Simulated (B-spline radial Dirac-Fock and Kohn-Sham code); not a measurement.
Auger decay of the L3 hole in Cm⁵⁺

System: Cm⁵⁺ in the configuration 1s2 2s2 2p6 3s2 3p6 3d10 4s2 4p6 4d10 4f14 5s2 5p6 5d10 5f5 6s2 6p6.

Input of the calculation (task.json; shells as n, l, electrons):

```json
{"items": [{
  "Z": 96,
  "q": 5,
  "cfg": [[1, 0, 2], [2, 0, 2], [2, 1, 6], [3, 0, 2], [3, 1, 6], [3, 2, 10], [4, 0, 2], [4, 1, 6], [4, 2, 10], [4, 3, 14], [5, 0, 2], [5, 1, 6], [5, 2, 10], [5, 3, 5], [6, 0, 2], [6, 1, 6]],
  "A": 247,
  "rrms": 5.8153,
  "do": ["binding", "quiet", "decay"],
  "holes": ["K", "L1", "L2", "L3", "M1", "M2", "M3", "M4", "M5", "N1", "N2", "N3", "N4", "N5", "N6", "N7"]
}]}
```

Run with: `python xray_run.py task.json out`

The computed values come from a radial atomic solver: a relativistic independent-particle model: LDA orbitals of the hole state, radiative multipoles to third order, Auger rates from the Coulomb interaction with a continuum orbital, Dirac-Fock energies. Kinetic energies are configuration averages from the vacuum level; the two-hole energies are estimated from single-hole states.

```csv
transition,kinetic energy (eV),width (meV),share (%)
L3-M1M3,7619.4,150,3.1
L3-M2M3,8004.3,258,5.4
L3-M3M3,9109.1,280,5.8
L3-M3M4,9721.8,320,6.6
L3-M3M5,9944.1,398,8.3
L3-M4M5,10545.2,854,17.7
L3-M5M5,10764.5,528,11.0
L3-M4N5,13745.8,140,2.9
L3-M5N4,13905.9,170,3.5
L3-M5N5,13962.3,199,4.1
```

The listed channels hold 68 % of the non-radiative rate. Summed by principal shells, of 4.82 eV in all: LMM 62.4 %, LMN 27.5 %, LMO 5.5 %, LNN 2.8 %, LNO 1.1 %, LMP 0.5 %.
